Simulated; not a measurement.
CH3Cl3SSn (`C[S][Sn]([Cl])([Cl])[Cl]`). Charge 0, multiplicity 1. Sn: def2 effective core potential.

Z-matrix (Å, degrees):
```
C
S 1 1.820
H 1 1.089 2 111.3
H 1 1.090 2 105.3 3 118.0
H 1 1.089 2 111.3 3 -124.1
Sn 2 2.357 1 98.3 3 62.1
Cl 6 2.296 2 110.8 1 -179.9
Cl 6 2.309 2 111.5 1 -58.5
Cl 6 2.309 2 111.5 1 58.7
```

Task: List the harmonic frequencies (cm⁻¹, unscaled) at PBE0-D4/def2-TZVP. (Estimate.)

Result: the program gave: 28, 72, 97, 108, 116, 124, 150, 192, 355, 384, 393, 399, 713, 978, 983, 1351, 1465, 1475, 3069, 3164, 3170.

Task: Is this a minimum?

Result: Yes, all 21 modes are real.

Task: Give the ideal-gas thermochemistry at 298.15 K and 1 bar (rigid rotor, harmonic oscillator; point group Cs, symmetry number 1).

Result: Zero-point energy 112.4 kJ/mol; H(298) − E = 141.3 kJ/mol; entropy 443.3 J/(mol·K), of which translation 178.8, rotation 128.2, vibration 136.4; G(298) − E = 9.2 kJ/mol. Modes under 100 cm⁻¹ are hindered rotations or soft bends, so the harmonic entropy is rough.

Task: And at 400, 500, 600, 800 and 1000 K?

Result: 
| T (K) | H − E (kJ/mol) | S (J/mol/K) | G − E (kJ/mol) |
| --- | --- | --- | --- |
| 400 | 155.3 | 483.5 | -38.1 |
| 500 | 170.0 | 516.3 | -88.2 |
| 600 | 185.5 | 544.6 | -141.2 |
| 800 | 218.4 | 591.8 | -255.0 |
| 1000 | 253.1 | 630.4 | -377.4 |

Wall-clock times of runs on this molecule (9 atoms): PBE0-D4/def2-TZVP relaxation, 69 s; PBE0-D4/def2-TZVP vibrational analysis, 5.5 min. They ran on 4 threads of Arm Neoverse V2. The hosts were shared, so the times are rough. The program was a development build.
